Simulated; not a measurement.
Forces on Pr(CH2SiH3)3 (C3H15PrSi3) at its r2SCAN-D4/def2-SVP geometry. Total charge 0; triplet.

In the def2 sets Pr takes a core potential; there is no spin–orbit coupling. With an open 4f shell the SCF may have ended on a state above the lowest.

PBE-D4/def2-TZVP, largest force 0.22 eV/Å:

```xyz
22
positions Å, forces eV/Å
Pr    0.050   -0.144    0.301   -0.020   -0.024    0.050
C    -1.921   -1.118   -0.807   -0.134   -0.001   -0.173
Si   -2.370   -2.154    0.637    0.044    0.045   -0.061
H    -2.620   -0.276   -0.977    0.078   -0.074    0.015
H    -1.796   -1.683   -1.747   -0.004    0.051    0.124
H    -1.360   -1.696    1.729    0.013    0.000    0.035
H    -3.685   -1.962    1.322   -0.027    0.008    0.022
H    -2.073   -3.611    0.496    0.007   -0.031   -0.003
C    -0.258    2.249    0.534   -0.002    0.117    0.116
Si   -0.565    3.173   -1.048    0.004   -0.028    0.022
H    -1.078    2.445    1.255    0.063   -0.025   -0.067
H     0.685    2.608    1.000   -0.066   -0.030   -0.040
H     0.460    2.774   -2.076    0.004   -0.014   -0.004
H    -1.905    2.805   -1.614   -0.011   -0.011    0.002
H    -0.520    4.672   -0.974    0.004    0.025   -0.004
C     2.274   -0.599   -0.654    0.149    0.037   -0.156
Si    2.869   -1.473    0.843   -0.038    0.045   -0.078
H     2.325   -1.202   -1.577   -0.015    0.044    0.114
H     2.778    0.371   -0.826   -0.062   -0.090    0.015
H     4.033   -0.930    1.604    0.035    0.024    0.037
H     1.698   -1.293    1.852   -0.024   -0.003    0.038
H     2.979   -2.956    0.727    0.002   -0.067   -0.002
```

r2SCAN-D4/def2-TZVP, largest force 0.35 eV/Å:

```
Pr -0.026 0.006 0.019
C -0.251 -0.066 -0.185
Si 0.047 0.046 -0.062
H 0.201 -0.242 0.044
H -0.041 0.167 0.305
H -0.076 -0.042 -0.069
H 0.130 -0.015 -0.064
H -0.030 0.141 0.012
C -0.017 0.270 0.127
Si 0.003 -0.030 0.022
H 0.223 -0.049 -0.192
H -0.243 -0.083 -0.116
H -0.110 0.029 0.112
H 0.143 0.034 0.070
H -0.001 -0.152 -0.009
C 0.281 -0.002 -0.161
Si -0.042 0.047 -0.081
H -0.014 0.171 0.289
H -0.146 -0.277 0.045
H -0.102 -0.041 -0.057
H 0.080 -0.019 -0.058
H -0.008 0.109 0.010
```

Wall-clock times with 22 atoms in the input: PBE-D4/def2-TZVP single point, 2.8 min; r2SCAN-D4/def2-TZVP single point, 8.8 min. They ran on 4 threads of Intel Xeon at 2.5 GHz. Launch command: `dft run in.yaml --threads 4 --pin off --events-out ev --progress --plain --max-ram 6963MiB`. Each time covers all that its run computed. The hosts were shared, so the times are rough. The program was a development build.
